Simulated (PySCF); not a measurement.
C6H13Te (SMILES C[C](C)[Te]C(C)C), doublet, geometry from GFN2-xTB (all electrons, no relativity); PBE/STO-3G in PySCF.

A correct input:

The PySCF input:
```python
from pyscf import gto, scf, dft

mol = gto.M(
    atom='''
C     1.90442455    1.69509905   -0.32104343
C     1.53972114    0.28294296   -0.63548095
C     2.64828864   -0.56475932   -1.16437477
Te   -0.00658887   -0.68511356    0.39846935
C    -1.47347174    0.93793246    0.15620494
C    -1.68002954    1.24172412   -1.31324516
C    -2.76631436    0.52613345    0.83167713
H     2.32452376    2.17735098   -1.20592601
H     1.04520508    2.27358478    0.00899898
H     2.66913204    1.74483278    0.46238264
H     2.29899169   -1.56540022   -1.40960968
H     3.46966135   -0.65736235   -0.44571269
H     3.06570104   -0.10953423   -2.06471053
H    -1.07078119    1.81657279    0.66124310
H    -0.73572648    1.48936191   -1.79340929
H    -2.11062245    0.38190962   -1.82307773
H    -2.36006458    2.08578787   -1.43282839
H    -3.50441316    1.32405857    0.75012782
H    -3.17796298   -0.36544627    0.36214872
H    -2.60673523    0.31575237    1.88754025
''',
    basis='sto-3g',
    spin=1,
    verbose=4,
)

mf = dft.UKS(mol)
mf.xc = 'pbe'
mf.kernel()
mf.analyze()
```

It converges to -6781.87729 Eh.

Edit:
```diff
 ''',
-    basis='sto-3g',
+    basis='6-311g**',
     spin=1,
```

Problem. Predict the outcome of the edited job.

Solution. 6-311G** has no functions for one of the elements. The program stops before any SCF cycle: `pyscf.lib.exceptions.BasisNotFoundError: Basis set not found for Te in 6-311g**`.

Edit:
```diff
+H    -3.17796298   -0.36544627    0.36214872
```

Problem. Predict the outcome of the edited job.

Solution. The line of atom 19 was pasted twice. The program stops before any SCF cycle: `RuntimeError: Electron number 102 and spin 1 are not consistent`.

Edit:
```diff
 mf = dft.UKS(mol)
-mf.xc = 'pbe'
+mf.xc = 'pbbe'
 mf.kernel()
```

Problem. Predict the outcome of the edited job.

Solution. The functional is misspelt as pbbe. The program stops before any SCF cycle: `KeyError: "LibXCFunctional: name 'PBBE' not found."`.

Edit:
```diff
-H    -3.17796298   -0.36544627    0.36214872
+H    -3.17796298   -0.36544627
```

Problem. Predict the outcome of the edited job.

Solution. The z coordinate of atom 19 was lost. The program stops before any SCF cycle: `ValueError: Coordinates error in H    -3.17796298   -0.36544627`.

Edit:
```diff
-H    -3.17796298   -0.36544627    0.36214872
+H    -3,17796298   -0.36544627    0.36214872
```

Problem. What does the program do after this edit?

Solution. A coordinate of atom 19 has a decimal comma. The run ends without an error, but with the wrong result: -6781.65186 Eh against -6781.87729 Eh for the correct input (141.5 kcal/mol). Signs: nuclear repulsion 673.09 Eh in place of 690.83 Eh; <S^2> 1.75 in place of 0.75.
